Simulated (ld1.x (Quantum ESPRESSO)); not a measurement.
## Building the PAW potential for Ra (LDA (PZ), scalar-relativistic).

ld1.x (Quantum ESPRESSO) 7.5 input, shortened:

```
&input
   title='Ra', zed=88., rel=1, dft='PZ', iswitch=3,
   config='[Rn] 6d1 7s1 7p0'
 /
 &inputp
   pseudotype=3, lpaw=.true., tm=.true., lloc=-1, rcloc=3.25,
   nlcc=.true., new_core_ps=.true.,
   which_augfun='BESSEL', rmatch_augfun=2.15
 /
6
6S  1  0   2.00   0.00  2.15  2.50  0.0
7S  2  0   1.00   0.00  2.15  2.50  0.0
6P  2  1   6.00   0.00  2.75  3.00  0.0
7P  3  1   0.00   0.00  2.75  3.00  0.0
6D  3  2   1.00   0.00  4.00  4.80  0.0
6D  3  2   0.00   0.90  4.00  4.80  0.0
 &test
   configts(1)='6s2 6p6 6d1 7s1 7p0'
 /
```

Poles of the logarithmic derivatives, all-electron (AE) and pseudo (PS). s: poles at 0.1, 2.3 (AE) and 0.1, 2.3 (PS) Ry. p: poles at -1.2, 0.7, 3.1 (AE) and -1.2, 0.2, 0.5, 2.3 (PS) Ry. d: poles at 0.1, 1.7, 4.4 (AE) and 0.1, 1.6, 3.6 (PS) Ry. Test radius 5.23 bohr.

* Configuration tests: test run stopped at test 2 of 9 (negative rho)
* Lowest eigenvalue of the overlap operator: -3020.27 (p channel); it is negative, so in a basis up to 400 Ry S is not positive definite and the file is unfit for use

The ghost test of this file was not conclusive. Its overlap operator is not positive definite in a basis up to 400 Ry (lowest eigenvalue s -0.12, p -3020.27), so the file is unfit for use: the generalised eigenproblem breaks down once the basis is large enough, and its test numbers describe a broken file.

Cost: the calculation behind this took 1.6 s on one thread (processor not recorded).
